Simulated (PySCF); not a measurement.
Gas-phase reaction: GaF3 + 6 CF3Br → GaBr3 + 3 C2F6 + 3 BrF

Method: PySCF energies plus ideal-gas RRHO corrections (1 bar). † marks an energy on the PBE0/def2-TZVP geometry and frequencies; other levels use their own. 6-31G* has spherical d functions here. All species are closed-shell singlets. B3LYP is the form with VWN-RPA correlation. Br, Ga: all electrons, no relativistic terms. The harmonic model lacks anharmonicity and excited electronic states, which grow with temperature; levels with a mode under 35 cm⁻¹ are left out. Internal rotation in C2F6 is treated as a harmonic vibration of one conformer, which makes the entropy rough. Soft modes under 120 cm⁻¹ make the harmonic entropy rough for GaBr3.

```
level           ΔE electronic, kJ  ΔH°(298 K), kJ  ΔS°(298 K), J/K  ΔG°(1800 K), kJ
--------------  -----------------  --------------  ---------------  ---------------
B3LYP/6-31G*                  258             269              -29              307
HF/6-31G*                     201             214              -34              262
HF/def2-TZVP†                 223             235              -37              288
PBE/def2-SVP                  292             302              -30              342
PBE/def2-TZVP†                290             303              -37              356
PBE0/def2-TZVP                276             288              -37              342
LDA/def2-TZVP†                304             316              -37              369
```
ΔH° is lowest at HF/6-31G* and highest at LDA/def2-TZVP†. No reference value is set beside these.
